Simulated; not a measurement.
Born–Oppenheimer molecular dynamics of FH3O2Si (7 atoms, charge 0, multiplicity 1). It starts at the highest image of a converged band. Of that band: Neighbouring images differ by up to 1.5 eV, so the band resolves the path poorly. A vibrational analysis at the climbing image gives one clearly imaginary mode, 1263i cm⁻¹: a first-order saddle point.

All numbers below come from an electronic-structure code, RKS PBE/def2-SVP.

| Item | Value |
| --- | --- |
| ensemble | NVE (velocity Verlet) |
| time step | 0.5 fs |
| steps asked | 200 |
| starting velocities drawn for | 300 K |
| seed | 8026 |

First frame:

```xyz
7
Properties=species:S:1:pos:R:3
Si -0.226 0.043 0.401
H 0.990 0.141 1.494
O 1.655 0.018 0.358
H 1.928 -0.927 0.290
F -0.569 1.213 -0.702
O -0.462 -1.446 -0.353
H -1.293 -1.903 -0.138
```

Question: What does the run give?

Answer: The run went to its last step.

```
steps done                                               : 200
time covered                                             : 100 fs
mean temperature over the second half                    : 1068 K
spread of the potential energy over the second half      : 12.0 meV per atom
mean potential energy of the second half above the start : -70.9 meV per atom
```

The conserved energy stayed within 0.2 meV per atom of its start (net change 0.015 meV per atom), so the integration is sound. The kinetic energy rose, since the run started high on the potential surface and went downhill. It ends in pieces (FHOSi + H2O), so much of that is their flight and rotation, not heat. A run of 0.1 ps of so small a system gives no equilibrium averages. The orbitals stay closed-shell, which can raise the energy where a bond breaks towards radicals; this wasn't checked here.

Question: What happens to the structure?

Answer: Between its relaxed ends the band would form H2–O3 and break Si1–H2. These pairs go: H2–O3 1.32 → 0.97 Å, Si1–H2 1.64 → 3.22 Å. In the last frame they stand as after the step (other bonds may differ from the relaxed reactants and products). Also parted: Si1–O3 1.88 → 3.85 Å. It ends as FHOSi + H2O. Pairs count as bonded within 1.25 times the sum of covalent radii (0.12 Å more for H–H). Another seed would give other details.

Question: How do temperature and energy run in time?

Answer: 
```json
{"time (fs)": "0", "T (K)": "300", "potential energy less start (eV)": "0.000", "conserved less start (meV/atom)": "0.00"}
{"time (fs)": "8", "T (K)": "516", "potential energy less start (eV)": "-0.139", "conserved less start (meV/atom)": "0.04"}
{"time (fs)": "16", "T (K)": "1105", "potential energy less start (eV)": "-0.519", "conserved less start (meV/atom)": "0.13"}
{"time (fs)": "24", "T (K)": "1304", "potential energy less start (eV)": "-0.648", "conserved less start (meV/atom)": "0.12"}
{"time (fs)": "32", "T (K)": "1379", "potential energy less start (eV)": "-0.698", "conserved less start (meV/atom)": "-0.05"}
{"time (fs)": "40", "T (K)": "1472", "potential energy less start (eV)": "-0.758", "conserved less start (meV/atom)": "-0.11"}
{"time (fs)": "48", "T (K)": "1440", "potential energy less start (eV)": "-0.736", "conserved less start (meV/atom)": "0.08"}
{"time (fs)": "56", "T (K)": "1141", "potential energy less start (eV)": "-0.543", "conserved less start (meV/atom)": "0.13"}
{"time (fs)": "64", "T (K)": "1084", "potential energy less start (eV)": "-0.507", "conserved less start (meV/atom)": "-0.04"}
{"time (fs)": "72", "T (K)": "890", "potential energy less start (eV)": "-0.382", "conserved less start (meV/atom)": "-0.06"}
{"time (fs)": "80", "T (K)": "1106", "potential energy less start (eV)": "-0.521", "conserved less start (meV/atom)": "0.03"}
{"time (fs)": "88", "T (K)": "995", "potential energy less start (eV)": "-0.449", "conserved less start (meV/atom)": "0.13"}
{"time (fs)": "96", "T (K)": "1022", "potential energy less start (eV)": "-0.466", "conserved less start (meV/atom)": "0.13"}
```

Time of the run: 5.7 min on 1 thread of Arm Neoverse V1, with other jobs on the host, peak memory 0.14 GiB.
